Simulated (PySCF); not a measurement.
**Frontier orbitals and the lowest excitations**

C₆H₉FO₂.
Geometry (PBE0-D3(BJ)/def2-SVP, Å), atoms numbered from 1 in this order:
```
atom  x, y, z in Å
C1     2.363   -0.108   -0.079
C2     0.884    0.026   -0.349
O3     0.405    1.173    0.304
C4    -0.930    1.468   -0.001
C5    -1.862    0.354    0.480
C6    -1.395   -0.967   -0.081
O7    -2.095   -1.741   -0.682
C8     0.091   -1.206    0.126
F9     0.503   -2.311   -0.553
H10    2.748   -1.029   -0.538
H11    2.904    0.754   -0.493
H12    2.545   -0.146    1.005
H13    0.710    0.109   -1.443
H14   -1.171    2.420    0.494
H15   -1.055    1.614   -1.093
H16   -2.905    0.522    0.176
H17   -1.816    0.310    1.582
H18    0.282   -1.347    1.208
```

Computed, not measured: TDDFT wB97X-D/def2-SVPD, vertical, gas phase, core orbitals frozen in the response in PySCF 2.14.0, density-fitted response routines.

Frontier orbitals with the atoms that hold most of them (Löwdin shares over 4%, at most four atoms; ? is withheld):

```tsv
orbital	ε (eV)	atoms
HOMO-3	-11.95	F9 16%, C2 14%, C8 12%, C1 10%
HOMO-2	-11.41	O3 40%, C2 12%, C4 11%, C1 5%
HOMO-1	-10.07	?
HOMO	-9.47	O7 55%, C6 12%, C8 11%, C5 10%
LUMO	?	?
LUMO+1	2.37	C4 15%, C5 11%, H14 9%, O3 9%
LUMO+2	2.54	H18 15%, O3 10%, C8 10%, H17 10%
```

Give the leading atoms of the LUMO.

C6 (bonded to 2 C and O) 34%; O7 (bonded to C) 31%; C5 (bonded to 2 C and 2 H) 7%; C8 (bonded to 2 C, F and H) 6%. By element: carbon 47% or more, oxygen 31% or more.

Give the leading atoms of the HOMO-1.

O3 (bonded to 2 C) 50%; C2 (bonded to 2 C, O and H) 9%; C8 (bonded to 2 C, F and H) 7%; C4 (bonded to C, O and 2 H) 7%. By element: oxygen 50% or more, carbon 24% or more.

What is the LUMO energy, and the HOMO–LUMO gap?

ε(LUMO) = 0.88 eV; the gap is 10.35 eV (0.3802 hartree).

How does S1 compare with the orbital gap of 10.35 eV?

S1 is at 4.37 eV (f = 0.0000), 5.97 eV below the gap, made of HOMO→LUMO (94%). Without the coupling terms of the response equations the lowest excitation would equal the gap.

Give energy, strength and leading configuration of S1, S2 and S4, and follow the Löwdin shares of the leading atoms from the occupied to the empty orbital.

- S1 (4.37 eV, f 0.0000), HOMO→LUMO (94%): O7 55% → 31%, C6 12% → 34%; low, almost dark, from the terminal oxygen into the C=O bond, the pattern of n→π*
- S2 (6.49 eV, f 0.038), HOMO-1→LUMO (97%): O3 50% → at most 7%, C2 9% → at most 7%, C6 at most 8% → 34%, O7 at most 8% → 31%
- S4 (7.80 eV, f 0.011), HOMO-2→LUMO (84%): O3 40% → at most 7%, C2 12% → at most 7%, C6 at most 6% → 34%, O7 at most 6% → 31%

Löwdin shares depend on the basis, the more so with diffuse functions.

One conformer stands for the species.

The TDDFT wB97X-D/def2-SVPD run behind this (18 atoms in its input) took 7.5 min (wall time) on one thread of Arm Neoverse N1, with a peak memory of 1.3 GiB. The host was shared with other jobs.
